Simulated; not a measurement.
Reactions of CH₅InO₂S, SMILES `C[O][In]([OH])[SH]`.

Computed with an electronic-structure code on PBE0-D4/def2-TZVP structures; ΔE is electronic, products minus reactants. CCSD(T)/CBS adds triple-zeta CCSD(T) − MP2 to the extrapolated MP2 energy (def2 sets, frozen cores). This one scheme is used for every species. Functionals use def2-TZVPP. Triplets are unrestricted, without spin–orbit coupling. def2 core potentials past Kr. For As, Br, In outer-core shells are correlated without core-valence functions, which leaves a few kJ/mol of doubt a bond. Scalar relativity is left out up to krypton. Each species was taken in one conformer, which may not be the lowest.

| reaction | PBE-D4 (kJ/mol) | HF/CBS(def2) (kJ/mol) | CCSD(T)/CBS(def2) (kJ/mol) |
| --- | --- | --- | --- |
| `C[O][In]([OH])[SH]` + `[SiH3][O][AlH][Br]` → `C[O][In]([OH])[O][SiH3]` + `[SH][AlH][Br]` | 91 | 111 | 95 |
| `C[O][In]([OH])[SH]` + `C[CH](C)[Al]([OH])[OH]` → `C[CH](C)[In]([OH])[SH]` + `C[O][Al]([OH])[OH]` | -98 | -112 | -110 |
| `C[O][In]([OH])[SH]` + H–F → `C[O][In]([F])[SH]` + H₂O | -34 | -45 | -30 |
| `C[O][In]([OH])[SH]` → `[CH2]` (triplet) + `[OH][In]([OH])[SH]` | 381 | 235 | 372 |
| `C[O][In]([OH])[SH]` → `[OH][InH][SH]` + `C=O` | 117 | 90 | 125 |
| `C[O][In]([OH])[SH]` + HBr → `C[O][In]([OH])[Br]` + H₂S | -38 | -58 | -44 |
| `C[O][In]([OH])[SH]` + `C[AsH]C` → `C[As](C)C` + `[OH][In]([OH])[SH]` | -82 | -69 | -88 |
| `C[O][In]([OH])[SH]` + H₂S → `[OH][In]([SH])[SH]` + CH₃OH | -72 | -76 | -68 |

Largest T1 diagnostic: 0.016, for `C[O][In]([OH])[O][SiH3]`.

Wall times of runs on species here (2 to 15 atoms): PBE-D4/def2-TZVPP single point (21 runs), 0.2 to 16 s each on 2 to 4 threads, plus one NVIDIA H100 GPU for 2 of the runs; PBE0-D4/def2-TZVP vibrational analysis (15 runs), 0.8 s to 3.1 min each on 2 to 4 threads. They ran on various AMD EPYC, Arm Neoverse and Intel Xeon processors (where recorded). Some hosts and some GPUs were shared, and the program was a development build.
